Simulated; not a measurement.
Spin states of [SiHCl]+, started from a rough parent molecule geometry. Each multiplicity (2, 4) was relaxed separately, from its own PBE0/def2-TZVP geometry; that of the doublet:

```xyz
3

Si     0.1106    -0.0167     0.6116
H      1.3684    -0.3401    -0.1517
Cl    -1.4790     0.3567    -0.4599
```

Charge 1. Energies are electronic, without zero-point terms. Only these multiplicities were tried. The multiplicity alone is fixed; the spatial state is the one that the search reached.

### Question
Give the order of the spin states from frozen-core CCSD(T)/def2-TZVP (unrestricted).

### Answer
Doublet < quartet. The doublet lies lowest; the quartet follows 96.2 kcal/mol above it.

```
state    ΔE (kcal/mol)  <S²> of the reference  point group                 bonding  Hessian
-------  -------------  ---------------------  -----------  ----------------------  -------
doublet            0.0                   0.76           Cs  same bonds, bent, 117°  minimum
quartet           96.2                   3.77           Cs  same bonds, bent, 107°  minimum
```

- doublet: distances Si1–H2 1.501 Å, Si1–Cl3 1.960 Å; angles at Si1 117°.
- quartet: distances Si1–H2 1.497 Å, Si1–Cl3 2.359 Å; angles at Si1 107°.
